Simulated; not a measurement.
Reaction (formal exchange of groups at a C–C bond): `CCC(F)S` + `CC(C)[O][GaH][Cl]` → `C[CH2][Ga]([Cl])[O]C(C)C` + `FCS`

Isolated molecules relaxed with PBE0-D4/def2-TZVP; ΔE leaves out vibrations. CCSD(T)/CBS adds triple-zeta CCSD(T) − MP2 to the extrapolated MP2 energy (def2 sets, frozen cores). Functionals use def2-TZVPP. B3LYP here is the variant with VWN-RPA as its local correlation; programs differ in this. For Ga outer-core shells are correlated without core-valence functions, which leaves a few kJ/mol of doubt a bond. Scalar relativity is left out up to krypton. One conformer a species, not always the lowest.

```tsv
level	ΔE (kJ/mol)
ωB97M-V	-7.8
B2PLYP	-13.8
PBE	-13.6
PBE0	-11.5
B3LYP	-15.1
MP2/def2-TZVPP	-14.3
CCSD/def2-TZVPP	-12.6
HF/CBS(def2)	-7.6
```

Q: What does CCSD(T)/CBS give? (Estimate.)

A: Computed: -15.1 kJ/mol. The listed levels differ from it by 7.3, 1.3, 1.5, 3.6, 0.0, 0.8, 2.5, 7.5 kJ/mol.

Largest T1 diagnostic among the species: 0.013.

In def2-TZVPP, CCSD(T) changes the Hartree–Fock value by −4.3 kJ/mol (the triples alone add +0.2 kJ/mol) and MP2 changes it by −6.3 kJ/mol.

CCSD(T)/CBS has its own doubt, a few kJ/mol and more with outer-core shells, so smaller differences from it don't rank the levels.

Wall times of runs on species here (6 to 20 atoms): PBE0-D4/def2-TZVPP single point (4 runs), 1.4 to 8.5 s each on 2 to 4 threads, plus one NVIDIA H100 GPU for 2 of the runs; PBE0-D4/def2-TZVP vibrational analysis (2 runs), 38 s to 2.8 min each on 2 to 4 threads. They ran on AMD EPYC 7R13 or Arm Neoverse V1. The hosts and some GPUs were shared with other jobs. The program was a development build.
